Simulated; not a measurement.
Values are calculated unless marked as measured or tabulated.
Polarisability of the fermium ion Fm+, [Rn] 5f12 7s1, at imaginary frequency. Level of theory: scalar-relativistic Kohn-Sham, LDA (Slater exchange, VWN5 correlation), spin-polarised, spherical densities, finite nucleus; open shells are filled with parallel spins first (spin-orbit coupling, left out, can overturn this in heavy ions); Fermi nuclear charge, rms radius 5.89 fm (estimated from 0.836 A^(1/3) + 0.57 fm) (a radial shooting solver on a logarithmic mesh with Libxc functionals). Response by self-consistent Sternheimer equations with the Hartree and adiabatic LDA kernel, the relativistic mass of each level held fixed and spin-orbit coupling left out.

w (hartree),alpha1(iw) (bohr^3)
0.00266,45.10
0.0143,44.87
0.0360,43.64
0.0697,40.17
0.118,33.77
0.186,25.70
0.280,18.31
0.413,12.85
0.605,9.138
0.892,6.491
1.35,4.405
2.12,2.700
3.59,1.399
6.94,0.5418
17.5,0.1210

Static values: alpha1 = 45.11 bohr^3 (6.684 angstrom^3; uncoupled 74.06). C6 = 386.2, triple-dipole C9 = 11390 atomic units. One-pole (London) frequency 4 C6 / (3 alpha1^2) = 0.253 hartree, against 0.375 for minus the highest occupied eigenvalue.

Timing: the run behind this took 1.8 s of wall time on one thread (processor not recorded).
